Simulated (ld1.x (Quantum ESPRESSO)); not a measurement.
**rhenium: PAW pseudisation with PBEsol, non-relativistic reference atom.**

Input for ld1.x (Quantum ESPRESSO) 7.5:

```
&input
   title='Re', zed=75., rel=0, dft='PBESOL', iswitch=3,
   config='[Xe] 4f14 5d5 6s2 6p0',
   nld=3, rlderiv=3.75, eminld=-5.0, emaxld=5.0, deld=0.02
 /
 &inputp
   pseudotype=3, lpaw=.true., tm=.true., lloc=-1, rcloc=2.80,
   nlcc=.true., new_core_ps=.true., rcore=1.15,
   which_augfun='BESSEL', rmatch_augfun=1.15,
   file_pseudopw='Re.UPF', file_wfcaegen='ae.wfc', file_wfcncgen='nc.wfc', file_beta='beta', file_chi='chi', file_wfcusgen='us.wfc'
 /
6
6S  1  0   2.00   0.00  2.55  3.45  0.0
6S  1  0   0.00  -0.05  2.55  3.45  0.0
5P  2  1   6.00   0.00  1.70  2.20  0.0
6P  3  1   0.00   0.00  1.70  2.20  0.0
5D  3  2   5.00   0.00  1.30  1.75  0.0
5D  3  2   0.00   3.15  1.30  1.75  0.0
 &test
   configts(1)='5p6 5d5 6s2 6p0'
 /
```

Command:

```bash
ld1.x < Re.in > Re.out
```

Resulting log (shortened: banner, matrices, multipoles, cross overlaps and the repeated all-electron block are left out):

```
Program LD1 v.7.5
     --------------------------- All-electron run ----------------------------

     Re

     atomic number is 75.00
     dft =PBESOL   lsd =0 sic =0 latt =0  beta=0.20 tr2=1.0E-14
     Exchange-correlation= PBESOL
                           (   1   4  10   8   0   0   0)
     mesh =1275 r(mesh) = 100.23444 a.u. xmin = -7.00 dx = 0.01250
     1 Ry =  13.60569312 eV

     n l     nl                  e(Ry)          e(Ha)          e(eV)
     1 0     1S 1( 2.00)     -4817.3216     -2408.6608    -65542.9998
     2 0     2S 1( 2.00)      -794.4156      -397.2078    -10808.5745
     2 1     2P 1( 6.00)      -762.0270      -381.0135    -10367.9051
     3 0     3S 1( 2.00)      -182.3533       -91.1767     -2481.0434
     3 1     3P 1( 6.00)      -167.2752       -83.6376     -2275.8949
     4 0     4S 1( 2.00)       -36.9506       -18.4753      -502.7388
     4 1     4P 1( 6.00)       -30.6110       -15.3055      -416.4838
     3 2     3D 1(10.00)      -139.1367       -69.5683     -1893.0510
     5 0     5S 1( 2.00)        -5.1227        -2.5613       -69.6979
     5 1     5P 1( 6.00)        -3.2502        -1.6251       -44.2210
     4 2     4D 1(10.00)       -19.0313        -9.5157      -258.9341
     4 3     4F 1(14.00)        -3.8302        -1.9151       -52.1130
     5 2     5D 1( 5.00)        -0.5051        -0.2525        -6.8717
     6 0     6S 1( 2.00)        -0.3612        -0.1806        -4.9148
     6 1     6P 1( 0.00)        -0.1064        -0.0532        -1.4479

     final scf error:  9.9E-15 reached in  27 iterations

     Etot =  -31567.944120 Ry,  -15783.972060 Ha, -429503.760217 eV

     Ekin =   31559.030946 Ry,   15779.515473 Ha,  429382.490307 eV
     Encl =  -75183.271235 Ry,  -37591.635618 Ha,-1022920.516411 eV
     Eh   =   12675.006073 Ry,    6337.503036 Ha,  172452.242956 eV
     Exc  =    -618.709903 Ry,    -309.354951 Ha,   -8417.977069 eV

     normalization and overlap integrals

     s(1S/1S) =  1.000000  <r> =   0.0202  <r2> =    0.0005  r(max) =   0.0133
     s(2S/2S) =  1.000000  <r> =   0.0853  <r2> =    0.0085  r(max) =   0.0730
     s(2P/2P) =  1.000000  <r> =   0.0721  <r2> =    0.0063  r(max) =   0.0568
     s(3S/3S) =  1.000000  <r> =   0.2164  <r2> =    0.0533  r(max) =   0.2009
     s(3P/3P) =  1.000000  <r> =   0.2065  <r2> =    0.0493  r(max) =   0.1887
     s(4S/4S) =  1.000000  <r> =   0.4814  <r2> =    0.2611  r(max) =   0.4527
     s(4P/4P) =  1.000000  <r> =   0.4878  <r2> =    0.2702  r(max) =   0.4527
     s(3D/3D) =  1.000000  <r> =   0.1809  <r2> =    0.0382  r(max) =   0.1488
     s(5S/5S) =  1.000000  <r> =   1.1368  <r2> =    1.4515  r(max) =   1.0202
     s(5P/5P) =  1.000000  <r> =   1.2537  <r2> =    1.7813  r(max) =   1.0997
     s(4D/4D) =  1.000000  <r> =   0.5024  <r2> =    0.2920  r(max) =   0.4471
     s(4F/4F) =  1.000000  <r> =   0.5637  <r2> =    0.3922  r(max) =   0.4096
     s(5D/5D) =  1.000000  <r> =   1.8532  <r2> =    4.1380  r(max) =   1.3945
     s(6S/6S) =  1.000000  <r> =   3.4110  <r2> =   13.2941  r(max) =   2.8434
     s(6P/6P) =  1.000000  <r> =   4.7636  <r2> =   26.6746  r(max) =   3.7435

     ------------------------ End of All-electron run ------------------------

     --------------------- Generating PAW atomic setup --------------------

      Generating local potential from pseudized AE potential:
      Matching radius rcloc =   2.8000

      Local pseudo, rcloc= 2.808 Estimated cut-off energy=     3.13 Ry

      Computing core charge for nlcc:

       r > 1.16 : true rho core
      Core charge pseudized with two Bessel functions
      Integrated core pseudo-charge :  12.14
      Wfc-us  6S rcutus= 3.430  Estimated cut-off energy=     4.02 Ry
      Wfc-us  6S rcutus= 3.430  Estimated cut-off energy=     4.73 Ry
      Wfc-us  5P rcutus= 2.187  Estimated cut-off energy=    18.25 Ry
      Wfc-us  6P rcutus= 2.187  Estimated cut-off energy=    34.06 Ry
      Wfc-us  5D rcutus= 1.746  Estimated cut-off energy=    37.32 Ry
      Wfc-us  5D rcutus= 1.746  Estimated cut-off energy=    58.37 Ry

     Required augmentation: BESSEL   radius:    1.150000
     Suggested rho cutoff for augmentation:  74.29 Ry

     Estimated PAW energy = -706.686967 Ryd

     ------------------- End of pseudopotential generation -------------------

     Computing logarithmic derivative in   3.76701
     Computing logarithmic derivative in   3.76701
     Computing the partial wave expansion
     R is outside the sphere for l=    0 j= 0.00
     R is outside the sphere for l=    0 j= 0.00
     R is outside the sphere for l=    1 j= 0.00
     R is outside the sphere for l=    1 j= 0.00
     R is outside the sphere for l=    2 j= 0.00
     R is outside the sphere for l=    2 j= 0.00

     ---------------------- Testing the pseudopotential ----------------------

     Re

     atomic number is 75.00   valence charge is 13.00
     dft = SLA  PW   PSX  PSC   lsd =0 sic =0 latt =0  beta=0.20 tr2=1.0E-14
     mesh =1275 r(mesh) = 100.23444 xmin = -7.00 dx = 0.01250

     n l     nl             e AE (Ry)        e PS (Ry)    De AE-PS (Ry)
     2 1     5P   1( 6.00)       -3.25018       -3.25018        0.00000
     3 2     5D   1( 5.00)       -0.50506       -0.50506        0.00000
     1 0     6S   1( 2.00)       -0.36123       -0.36123        0.00000
     3 1     6P   1( 0.00)       -0.10642       -0.10642        0.00000

     eps = 4.6E-18  iter =  1

     Etot =  -31567.944120 Ry,  -15783.972060 Ha, -429503.760217 eV
     Etotps =  -706.686967 Ry,    -353.343483 Ha,   -9614.966003 eV

     Ekin =     206.641832 Ry,     103.320916 Ha,    2811.505350 eV
     Encl =    -382.808902 Ry,    -191.404451 Ha,   -5208.380446 eV
     Ehrt =      88.190006 Ry,      44.095003 Ha,    1199.886162 eV
     Ecxc =    -618.709903 Ry,    -309.354951 Ha,   -8417.977069 eV
     (Ecc =     -25.006278 Ry,     -12.503139 Ha,    -340.227743 eV)

     ---------------------- End of pseudopotential test ----------------------
```

Generation and configuration tests took about 2.3 s on one core of a shared server CPU.

Transferability test of the new file with ld1.x, input:

```
&input
   title='Re', zed=75., rel=0, dft='PBESOL', iswitch=2,
   config='[Xe] 4f14 5d5 6s2 6p0'
 /
 &test
   file_pseudo='Re.UPF', nconf=8,
   configts(1)='5p6 5d5 6s2 6p0',
   configts(2)='5p6 5d5 6s1 6p0',
   configts(3)='5p6 5d5 6s0 6p0',
   configts(4)='5p6 5d4 6s0 6p0',
   configts(5)='5p6 5d6 6s1 6p0',
   configts(6)='5p6 5d5.5 6s1.5 6p0',
   configts(7)='5p6 5d4 6s2 6p0',
   configts(8)='5p6 5d5 6s1 6p1'
 /
```

```bash
ld1.x < Re.test.in > Re.test.out
```

Pseudopotential blocks of its output, shortened (energy terms left out):

```
     ---------------------- Testing the pseudopotential ----------------------

     n l     nl             e AE (Ry)        e PS (Ry)    De AE-PS (Ry)
     2 1     5P   1( 6.00)       -3.25018       -3.25018       -0.00000
     3 2     5D   1( 5.00)       -0.50506       -0.50506       -0.00000
     1 0     6S   1( 2.00)       -0.36123       -0.36123       -0.00000
     3 1     6P   1( 0.00)       -0.10642       -0.10642       -0.00000

     eps = 1.5E-15  iter =  1

     Etot =  -31567.944123 Ry,  -15783.972062 Ha, -429503.760261 eV
     Etotps =  -706.686965 Ry,    -353.343483 Ha,   -9614.965981 eV

     ---------------------- End of pseudopotential test ----------------------
```

The test run then stopped with an error in new_paw_hamiltonian: “negative rho”.
